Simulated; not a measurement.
Calculated with an electronic-structure code (gas phase, PBE0-D4/def2-TZVP geometries, no zero-point term in ΔE). CBS: MP2 limit from def2 TZ/QZ plus the TZ coupled-cluster correction, frozen cores. This one scheme is used for every species. DFT in def2-TZVPP. B3LYP here is the variant with VWN-RPA as its local correlation; programs differ in this. Scalar relativity is left out up to krypton. One conformer a species, not always the lowest.

Consider the substitution at a C–O bond: `[SiH3]O[CH2][ZnH]` + CH₃OH → `CO[CH2][ZnH]` + `O[SiH3]`.

Problem. Is it downhill or uphill in electronic energy at CCSD(T)/CBS, and by how much? (Best estimate.)

Solution. Computed: Downhill: ΔE = -0.18 eV.

Problem. What do these levels give: PBE0-D4, B3LYP-D4, r2SCAN0-D4, ωB97X-V, PBE-QIDH, revPBE, B3LYP, CAM-B3LYP, LC-ωPBE, RPA@PBE/def2-TZVPP, HF/CBS(def2), MP2/CBS(def2)? (An estimate is asked.)

Solution. The calculation gave: PBE0-D4 -0.18, B3LYP-D4 -0.16, r2SCAN0-D4 -0.19, ωB97X-V -0.18, PBE-QIDH -0.19, revPBE -0.18, B3LYP -0.18, CAM-B3LYP -0.19, LC-ωPBE -0.18, RPA@PBE/def2-TZVPP -0.17, HF/CBS(def2) -0.16, MP2/CBS(def2) -0.20 eV.

Largest T1 diagnostic among the species: 0.014.

Leaving LDA and LC-ωPBE aside and taking each functional with its dispersion term where it has one, the values, not all of them listed here, spread over 0.04 eV, from B97M-V to BLYP-D4. LDA lies −0.04 eV from PBE without D4.

Wall times of runs on species here (6 to 10 atoms): BLYP-D4/def2-TZVPP single point (4 runs), 0.9 to 2.3 s each; PBE0-D4/def2-TZVP vibrational analysis (4 runs), 22 s to 2.2 min each. They ran on 2 to 4 threads of Arm Neoverse V2 (where recorded). Some hosts were shared, so the times are rough. The program was a development build.
